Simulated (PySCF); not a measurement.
The aim was a calculation of C2H5NO, charge -1, doublet, at a GFN2-xTB geometry (a state made from the parent by changing its charge; the spin is typed, not shown lowest) with PBE0/6-31G*, IEF-PCM(water) in PySCF.

The PySCF input:
```python
from pyscf import gto, scf, dft, solvent

mol = gto.Mole()
mol.atom = '''
    C    -1.21053984   -0.56924554   -0.44064775
    C    -0.04675861    0.29740043    0.01525399
    N     1.18268405   -0.09853321   -0.71830913
    O     0.05864153    0.67246897    1.26156601
    H    -1.08023280   -1.64839847   -0.20228959
    H    -1.33743963   -0.49824284   -1.52610965
    H    -2.12786428   -0.23566633    0.04566767
    H     1.39731810   -1.09642152   -0.54800515
    H     1.94408871    0.41978047   -0.28126503
'''
mol.basis = '6-31g*'
mol.charge = -1
mol.spin = 1
mol.verbose = 4
mol.build()

mf = dft.UKS(mol)
mf.xc = 'pbe0'
mf.PCM()
mf.kernel()
```

Output, abridged:

```
PySCF version 2.14.0

[INPUT] verbose = 4
[INPUT] num. atoms = 9
[INPUT] num. electrons = 33
[INPUT] charge = -1
[INPUT] spin (= nelec alpha-beta = 2S) = 1
[INPUT] symmetry False subgroup None
[INPUT] Mole.unit = angstrom
[INPUT] Symbol           X                Y                Z      unit          X                Y                Z       unit  Magmom
[INPUT]  1 C     -1.210539840000  -0.569245540000  -0.440647750000 AA   -2.287588760475  -1.075718168230  -0.832703564906 Bohr   0.0
[INPUT]  2 C     -0.046758610000   0.297400430000   0.015253990000 AA   -0.088360966865   0.562005362028   0.028825863407 Bohr   0.0
[INPUT]  3 N      1.182684050000  -0.098533210000  -0.718309130000 AA    2.234948946391  -0.186200781074  -1.357407528475 Bohr   0.0
[INPUT]  4 O      0.058641530000   0.672468970000   1.261566010000 AA    0.110816431225   1.270782180568   2.384014246960 Bohr   0.0
[INPUT]  5 H     -1.080232800000  -1.648398470000  -0.202289590000 AA   -2.041344142772  -3.115021652452  -0.382271922951 Bohr   0.0
[INPUT]  6 H     -1.337439630000  -0.498242840000  -1.526109650000 AA   -2.527394608840  -0.941542511125  -2.883929274556 Bohr   0.0
[INPUT]  7 H     -2.127864280000  -0.235666330000   0.045667670000 AA   -4.021080719445  -0.445344820481   0.086299389047 Bohr   0.0
[INPUT]  8 H      1.397318100000  -1.096421520000  -0.548005150000 AA    2.640548517898  -2.071936389879  -1.035579648351 Bohr   0.0
[INPUT]  9 H      1.944088710000   0.419780470000  -0.281265030000 AA    3.673795223759   0.793270120741  -0.531513875118 Bohr   0.0

nuclear repulsion = 117.615016186079
number of shells = 34
number of NR pGTOs = 128
number of NR cGTOs = 66
basis = 6-31g*
ecp = {}

******** <class 'pyscf.dft.uks.UKS'> ********
method = UKS
initial guess = minao
damping factor = 0
level_shift factor = 0
DIIS = <class 'pyscf.scf.diis.CDIIS'>
diis_start_cycle = 1
diis_space = 8
diis_damp = 0
SCF conv_tol = 1e-09
SCF conv_tol_grad = None
SCF max_cycles = 50
direct_scf = True
direct_scf_tol = 1e-13
number electrons alpha = 17  beta = 16
XC library pyscf.dft.libxc version 7.1.2
    S. Lehtola, C. Steigemann, M. J. T. Oliveira, and M. A. L. Marques,  SoftwareX 7, 1–5 (2018)
XC functionals = pbe0
    C. Adamo and V. Barone,  J. Chem. Phys. 110, 6158 (1999)
    M. Ernzerhof and G. E. Scuseria,  J. Chem. Phys. 110, 5029 (1999)
radial grids:
    Treutler-Ahlrichs [JCP 102, 346 (1995); DOI:10.1063/1.469408] (M4) radial grids

becke partition: Becke, JCP 88, 2547 (1988); DOI:10.1063/1.454033
pruning grids: <function nwchem_prune>
grids dens level: 3
symmetrized grids: False
atomic radii adjust function: <function treutler_atomic_radii_adjust>
small_rho_cutoff = 0
Set gradient conv threshold to 3.16228e-05
tot grids = 105264
init E= -209.05813448047

cycle= 1 E= -208.688027131804  delta_E= 0.37  |g|= 0.653  |ddm|= 2.05
cycle= 2 E= -207.822210768324  delta_E= 0.866  |g|= 1.46  |ddm|= 6.77
cycle= 3 E= -208.854385111373  delta_E= -1.03  |g|= 0.236  |ddm|= 6.21
cycle= 4 E= -208.877741768209  delta_E= -0.0234  |g|= 0.0962  |ddm|= 0.337
cycle= 5 E= -208.881993671213  delta_E= -0.00425  |g|= 0.0174  |ddm|= 0.107
cycle= 6 E= -208.882160363429  delta_E= -0.000167  |g|= 0.00926  |ddm|= 0.0457
cycle= 7 E= -208.882219420118  delta_E= -5.91e-05  |g|= 0.00289  |ddm|= 0.0234
cycle= 8 E= -208.882229250234  delta_E= -9.83e-06  |g|= 0.000819  |ddm|= 0.0128
cycle= 9 E= -208.882229874532  delta_E= -6.24e-07  |g|= 0.00045  |ddm|= 0.00324
cycle= 10 E= -208.882229995328  delta_E= -1.21e-07  |g|= 0.00013  |ddm|= 0.00109
cycle= 11 E= -208.882230010108  delta_E= -1.48e-08  |g|= 3.29e-05  |ddm|= 0.000408
cycle= 12 E= -208.882230010838  delta_E= -7.3e-10  |g|= 2.48e-05  |ddm|= 0.000152
Extra cycle  E= -208.882230010438  delta_E= 4e-10  |g|= 4.22e-05  |ddm|= 0.000104
converged SCF energy = -208.882230010438  <S^2> = 0.75427381  2S+1 = 2.0042693
```

**Question.** What went wrong, and how is it mended?

**Answer.** mf.PCM() returns a new object, which wasn't kept. The run ends without an error, but with the wrong result: -208.88223 Eh against -208.99148 Eh for the correct input (68.6 kcal/mol). Mend: mf = mf.PCM().
```diff
 mf.xc = 'pbe0'
-mf.PCM()
+mf = mf.PCM()
+mf.with_solvent.method = 'IEF-PCM'
+mf.with_solvent.eps = 78.3553
 mf.kernel()
```
